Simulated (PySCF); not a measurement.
H2AlO2 (SMILES [OH][Al+][OH]), charge +1, singlet, at a GFN2-xTB geometry (such geometries of metal compounds can be far from the true shape).

Input for PySCF:
```python
from pyscf import gto, scf, cc

mol = gto.Mole()
mol.atom = '''
    Al    0.001321    0.023369    0.005604
    O     1.237463    0.111111   -1.016951
    H     1.881588    0.603802   -1.537268
    O    -1.244159   -0.229572    0.988542
    H    -1.845195    0.040093    1.691683
'''
mol.basis = '6-31g'
mol.charge = 1
mol.spin = 0
mol.verbose = 4
mol.build()

mf = scf.RHF(mol)
mf.kernel()

mycc = cc.CCSD(mf)
mycc.kernel()
et = mycc.ccsd_t()
print('E(CCSD(T)) = %.10f' % (mycc.e_tot + et))
mf.analyze()
```

Question: What does this run give for the total energy, coupled-cluster correlation energy (without the perturbative part), SCF-reference HOMO energy, number of basis functions, nuclear repulsion energy, SCF-reference HOMO-LUMO gap?

Answer: 
The total energy is -392.824901 Ha and the coupled-cluster correlation energy (without the perturbative part) comes out as -0.2831 Eh. The SCF-reference HOMO energy is -20.10 eV, the number of basis functions is 35 and the nuclear repulsion energy comes out as 95.5214 Eh. The SCF-reference HOMO-LUMO gap comes out as 14.70 eV.
